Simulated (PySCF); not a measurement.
# Finite-field polarisability of N⁺ (nitrogen, charge +1)

[He] 2s2 2p2, high-spin 3P determinant. Calculation: PySCF 2.14, in dyall-av3z; the non-relativistic Hamiltonian (point nucleus). Frozen: 1s2. Energy changes in a uniform field (μhartree):

| axis | F (au) | HF | MP2 | CCSD | CCSD(T) |
| --- | --- | --- | --- | --- | --- |
| x | 0.0071 | -100.733 | -90.543 | -91.971 | -92.096 |
| x | 0.0142 | -402.922 | -362.284 | -367.932 | -368.427 |
| y | 0.0072 | -100.905 | -96.445 | -95.349 | -95.399 |
| y | 0.0144 | -403.665 | -385.856 | -381.475 | -381.675 |

By symmetry the remaining axis equals y.

**Question.** Derive α along x at CCSD(T) from the two fields.

**Answer.** With ΔE = −αF²/2 − γF⁴/24, α = −(16 ΔE(F) − ΔE(2F))/(6F²) = 3.654 bohr³.

**Question.** And the mean polarisability at each level?

**Answer.** The components xx, yy, zz at CCSD(T) are 3.654, 3.680, 3.680, the third axis being equal by symmetry to one of the two computed. Means: HF 3.927, MP2 3.678, CCSD 3.668, CCSD(T) 3.671 bohr³.
